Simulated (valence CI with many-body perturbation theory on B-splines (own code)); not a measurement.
Ds¹⁰³⁺: E2, E3, M1, M2 decay

Level of theory: configuration interaction combined with many-body perturbation theory (CI+MBPT): five valence electrons over a frozen Dirac-Fock core [He], radial functions for each j: 9 s, 9 p, 8 d, 6 f, 3 g, 1 h, with the one-electron correlation potential Σ1 (screened to all orders), the two-electron term Σ2, the three-electron term Σ3, Breit, model QED; selected single and double excitations, second order for the rest (own B-spline code, finite nucleus).

The last digits are not significant, and no measured levels were compared; by estimate large intervals hold to a few tenths of a per cent, small ones and those within an open d or f shell to about a per cent. Among the levels kept, up to 1700 cm⁻¹ of a level comes from second order outside the variational space, and about a tenth of that is noise between levels of different J, which matters for small intervals.

Lines 51 to 80 of 80 in falling wavelength, among levels below 2415.3 Ry, chosen from the decays that carry over 1 % of a level's rate. Wavelengths and rates use the calculated energies. Electric multipoles are in the length gauge, E1 and E2 with the static RPA response of the core. S is in atomic units (e²a₀⁴ for E2 and M2, e²a₀⁶ for E3), for M1 in squared Bohr magnetons. Weak lines are less certain than strong ones. Lines between different terms over intervals too small for the method are left out, as are lines whose strength nearly cancels. The highest levels of a list are the least certain.

Levels are named by their leading jj configuration (3d3/2^4 stands for four electrons in 3d with j = 3/2), which in mixed levels can hold well under half, so a name can repeat and another be missing. Letters in brackets count levels of one name in rising energy.

```
λ vac (Å)                               Upper                       Lower  Type   A (s⁻¹)  S (a.u.)
   0.5721  (2s^2 2p1/2 2p3/2 3p3/2) J=3/2 [a]  (2s^2 2p1/2 2p3/2^2) J=5/2    E2  8.71e+12  1.91e-06
   0.5720  (2s^2 2p1/2 2p3/2 3p3/2) J=5/2 [a]  (2s^2 2p1/2 2p3/2^2) J=3/2    E2  1.01e+13  3.32e-06
   0.5719  (2s 2p1/2^2 2p3/2 3p3/2) J=1/2 [a]  (2s 2p1/2^2 2p3/2^2) J=5/2    E2  1.84e+13  2.01e-06
   0.5719  (2s^2 2p1/2 2p3/2 3p3/2) J=1/2 [a]  (2s^2 2p1/2 2p3/2^2) J=3/2    E2  8.82e+12  9.64e-07
   0.5718  (2s^2 2p1/2 2p3/2 3p3/2) J=3/2 [a]  (2s^2 2p1/2 2p3/2^2) J=3/2    E2  3.79e+12  8.27e-07
   0.5694  (2s^2 2p1/2 2p3/2 3p3/2) J=1/2 [b]  (2s^2 2p1/2 2p3/2^2) J=5/2    E2  2.03e+13  2.17e-06
   0.5691  (2s^2 2p1/2 2p3/2 3p3/2) J=1/2 [b]  (2s^2 2p1/2 2p3/2^2) J=3/2    E2  1.16e+13  1.24e-06
   0.5527      (2s^2 2p1/2 2p3/2 3d5/2) J=9/2  (2s^2 2p1/2 2p3/2^2) J=5/2    M2  1.99e+12  9.18e-07
   0.5527      (2s^2 2p1/2 2p3/2 3d5/2) J=9/2  (2s^2 2p1/2 2p3/2^2) J=5/2    E3  1.35e+11  6.76e-08
   0.5526  (2s^2 2p1/2 2p3/2 3d5/2) J=7/2 [a]  (2s^2 2p1/2 2p3/2^2) J=3/2    M2  1.71e+12  6.30e-07
   0.4227          (2s^2 2p1/2^2 4p3/2) J=3/2  (2s^2 2p1/2^2 2p3/2) J=3/2    E2  5.88e+12  2.83e-07
   0.4164          (2s^2 2p1/2^2 4f7/2) J=7/2  (2s^2 2p1/2^2 2p3/2) J=3/2    E2  6.96e+13  6.22e-06
   0.3907  (2s^2 2p1/2 2p3/2 3p3/2) J=5/2 [a]  (2s^2 2p1/2^2 2p3/2) J=3/2    M1  3.20e+12  4.24e-02
   0.3907  (2s^2 2p1/2 2p3/2 3p3/2) J=5/2 [a]  (2s^2 2p1/2^2 2p3/2) J=3/2    E2  2.86e+12  1.39e-07
   0.3907  (2s^2 2p1/2 2p3/2 3p3/2) J=1/2 [a]  (2s^2 2p1/2^2 2p3/2) J=3/2    E2  6.75e+12  1.10e-07
   0.3907  (2s^2 2p1/2 2p3/2 3p3/2) J=1/2 [a]  (2s^2 2p1/2^2 2p3/2) J=3/2    M1  2.18e+12  9.63e-03
   0.3907      (2s^2 2p1/2 2p3/2 3p3/2) J=7/2  (2s^2 2p1/2^2 2p3/2) J=3/2    E2  1.58e+13  1.03e-06
   0.3907  (2s^2 2p1/2 2p3/2 3p3/2) J=3/2 [a]  (2s^2 2p1/2^2 2p3/2) J=3/2    E2  1.32e+13  4.31e-07
   0.3901  (2s^2 2p1/2 2p3/2 3p3/2) J=3/2 [b]  (2s^2 2p1/2^2 2p3/2) J=3/2    M1  3.16e+12  2.78e-02
   0.3901  (2s^2 2p1/2 2p3/2 3p3/2) J=3/2 [b]  (2s^2 2p1/2^2 2p3/2) J=3/2    E2  2.50e+12  8.05e-08
   0.3900  (2s^2 2p1/2 2p3/2 3p3/2) J=5/2 [b]  (2s^2 2p1/2^2 2p3/2) J=3/2    E2  1.31e+13  6.35e-07
   0.3894  (2s^2 2p1/2 2p3/2 3p3/2) J=1/2 [b]  (2s^2 2p1/2^2 2p3/2) J=3/2    E2  8.88e+12  1.42e-07
   0.3820  (2s 2p1/2^2 2p3/2 3d3/2) J=5/2 [a]  (2s^2 2p1/2^2 2p3/2) J=3/2    E2  7.75e+13  3.38e-06
   0.3819      (2s 2p1/2^2 2p3/2 3d3/2) J=7/2  (2s^2 2p1/2^2 2p3/2) J=3/2    E2  1.31e+14  7.58e-06
   0.3818  (2s 2p1/2^2 2p3/2 3d3/2) J=3/2 [a]  (2s^2 2p1/2^2 2p3/2) J=3/2    E2  2.77e+13  8.02e-07
   0.3816  (2s^2 2p1/2 2p3/2 3d5/2) J=7/2 [a]  (2s^2 2p1/2^2 2p3/2) J=3/2    M2  1.51e+12  8.72e-08
   0.3815      (2s^2 2p1/2 2p3/2 3d5/2) J=9/2  (2s^2 2p1/2^2 2p3/2) J=3/2    E3  6.05e+11  2.26e-08
   0.3801  (2s 2p1/2^2 2p3/2 3d3/2) J=3/2 [b]  (2s^2 2p1/2^2 2p3/2) J=3/2    E2  1.01e+14  2.86e-06
   0.3800  (2s 2p1/2^2 2p3/2 3d3/2) J=5/2 [b]  (2s^2 2p1/2^2 2p3/2) J=3/2    E2  6.66e+13  2.83e-06
   0.3798  (2s 2p1/2^2 2p3/2 3d3/2) J=1/2 [b]  (2s^2 2p1/2^2 2p3/2) J=3/2    E2  1.30e+14  1.84e-06
```

The calculation behind this needed 3.2 min (wall time) on one thread of Intel Xeon Platinum 8375C (Ice Lake). The host was shared, so the time is rough.
